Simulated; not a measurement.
`OC[SiH2]O[SiH3]` + `C/C(Br)=C\F` → `[SiH3]O[SiH2]Br` + `C/C(=C/F)CO`  (formal exchange of groups at the Si–C bond)

Program: an electronic-structure code. Geometries: PBE0-D4/def2-TZVP. ΔE: electronic, gas phase. CCSD(T)/CBS adds triple-zeta CCSD(T) − MP2 to the extrapolated MP2 energy (def2 sets, frozen cores). Double bonds are as drawn, so ΔE can hold a change between cis and trans. Functionals use def2-TZVPP. For Br outer-core shells are correlated without core-valence functions, which leaves a few kJ/mol of doubt a bond. Scalar relativity is left out up to krypton. One conformer a species, not always the lowest.

`OC[SiH2]O[SiH3]`:

```xyz
13

O     1.300    0.365    1.090
C     1.556   -0.458   -0.041
Si   -0.061   -1.338   -0.429
O    -1.244   -0.224   -0.608
Si   -1.748    1.213    0.000
H     2.069    0.912    1.265
H     1.864    0.135   -0.913
H     2.353   -1.190    0.153
H    -0.409   -2.268    0.676
H     0.080   -2.097   -1.699
H    -1.879    1.151    1.478
H    -3.076    1.501   -0.599
H    -0.806    2.299   -0.373
```

`C/C(Br)=C\F`:

```xyz
9

C    -0.245    0.997   -0.531
C    -0.019   -0.075    0.468
Br   -0.310    0.381    2.279
C     0.366   -1.315    0.219
F     0.595   -1.725   -1.035
H    -1.276    1.356   -0.485
H    -0.048    0.620   -1.535
H     0.410    1.849   -0.339
H     0.527   -2.087    0.959
```

`[SiH3]O[SiH2]Br`:

```xyz
9

Si   -0.635   -1.176    0.833
O    -0.571    0.168   -0.112
Si    0.396    1.263   -0.811
Br    2.376    0.362   -1.263
H     0.043   -0.918    2.128
H     0.024   -2.311    0.143
H    -2.066   -1.483    1.065
H    -0.205    1.694   -2.089
H     0.637    2.400    0.104
```

`C/C(=C/F)CO`:

Z-matrix (Å, degrees):
```
C
C 1 1.494
H 1 1.095 2 110.6
H 1 1.093 2 110.4 3 -118.2
H 1 1.091 2 111.9 3 120.7
C 2 1.324 1 120.4 3 -117.8
C 2 1.499 1 117.5 3 63.2
F 6 1.343 2 122.8 1 -179.7
H 6 1.084 2 125.2 1 0.6
O 7 1.417 2 112.1 1 60.9
H 7 1.094 2 109.5 1 -55.5
H 7 1.094 2 110.6 1 -174.2
H 10 0.961 7 107.7 2 64.3
```

```tsv
species	PBE-D4 energy (Eh)
`OC[SiH2]O[SiH3]`	-772.00189
`C/C(Br)=C\F`	-2790.15761
`[SiH3]O[SiH2]Br`	-3230.77867
`C/C(=C/F)CO`	-331.43391
```

(1) Work out ΔE.

Largest T1 diagnostic among the species: 0.011.

Answers

(1) ΔE = (-3230.77867) + (-331.43391) − (-772.00189) − (-2790.15761) = -0.05308 Eh = -33.3 kcal/mol. CCSD(T)/CBS gives -35.7 kcal/mol.

From PBE to PBE0 (25 % exact exchange), in def2-TZVPP and without D4, ΔE moves by −1.8 kcal/mol. In def2-TZVPP, CCSD(T) changes the Hartree–Fock value by +4.5 kcal/mol (the triples alone add +0.6 kcal/mol) and MP2 changes it by +3.9 kcal/mol.

Wall times of runs on species here (9 to 13 atoms): PBE-D4/def2-TZVPP single point (4 runs), 2.4 to 3 s each on 2 to 4 threads; PBE0-D4/def2-TZVPP single point (4 runs), 2.9 to 4.5 s each on 2 to 4 threads; PBE0-D4/def2-TZVP relaxation (4 runs), 24 to 37 s each on 2 to 4 threads, plus one NVIDIA H100 GPU for one of the runs; PBE0-D4/def2-TZVP vibrational analysis (2 runs), 53 s to 2.5 min each on 2 to 4 threads, plus one NVIDIA H100 GPU for one of the runs; CCSD(T)/def2-TZVPP single point (4 runs), 2 s to 6.7 min each on 2 to 4 threads, plus one NVIDIA H100 GPU for one of the runs. They ran on various AMD EPYC and Arm Neoverse processors (where recorded). Some hosts and some GPUs were shared with other jobs. The program was a development build.
